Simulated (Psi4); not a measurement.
CaCl$_{2}$, singlet, at a GFN2-xTB geometry that is strongly bent (the true gas-phase molecule is linear or nearly so, with little or no dipole moment, so the values below belong to this bent shape only).

Here is a job for Psi4.
```
memory 2 GB

molecule mol {
0 1
Ca    0.208333   -0.772484   -0.002316
Cl    1.272213    0.834657   -1.365239
Cl   -1.517311    0.074148    1.367964
}

set {
  basis pcseg-1
  reference rks
}

energy('pbe0')
print_variables()
```

Problem. Predict the number of basis functions from PBE0/pcseg-1 run with Psi4.

Solution. 60

Problem. Estimate the dipole moment that PBE0/pcseg-1 returns for this input.

Solution. 7.64 D

Problem. What nuclear repulsion energy does PBE0/pcseg-1 give?

Solution. 190.8754 Eh

Problem. What is the computed total energy (PBE0/pcseg-1)?

Solution. -1597.558025 Ha
